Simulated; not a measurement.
Consider the formal exchange of groups at the Si–O bond: `CC[SiH](O)P` + `N=CF` → `CC[SiH2]P` + `N=C(O)F`.

Isolated molecules relaxed with PBE0-D4/def2-TZVP; ΔE leaves out vibrations. CCSD(T)/CBS is the MP2 limit (def2-TZVPP, def2-QZVPP) plus CCSD(T) − MP2 in def2-TZVPP, frozen cores. This one scheme is used for every species. DFT in def2-TZVPP. One conformer a species, not always the lowest.

```csv
level,ΔE (kcal/mol)
PBE-D4,20.6
PBE0-D4,20.7
```

(1) What does CCSD(T)/CBS give? (Best estimate.)

Largest T1 diagnostic among the species: 0.013.

Answers

(1) The calculation gave: +25.6 kcal/mol. The listed levels differ from it by -5.0, -4.9 kcal/mol.

In def2-TZVPP, CCSD(T) changes the Hartree–Fock value by +1.5 kcal/mol (the triples alone add −0.1 kcal/mol) and MP2 changes it by +2.4 kcal/mol.

CCSD(T)/CBS has its own doubt, a few kJ/mol and more with outer-core shells, so smaller differences from it don't rank the levels.

Wall-clock times of runs on species here (5 to 14 atoms): PBE-D4/def2-TZVPP single point (4 runs), 0.8 to 3 s each on 2 to 4 threads; CCSD(T)/def2-QZVPP single point, 5.7 min on 2 threads. The processor was Arm Neoverse V2 (where recorded). Some hosts were shared with other jobs. The program was a development build.
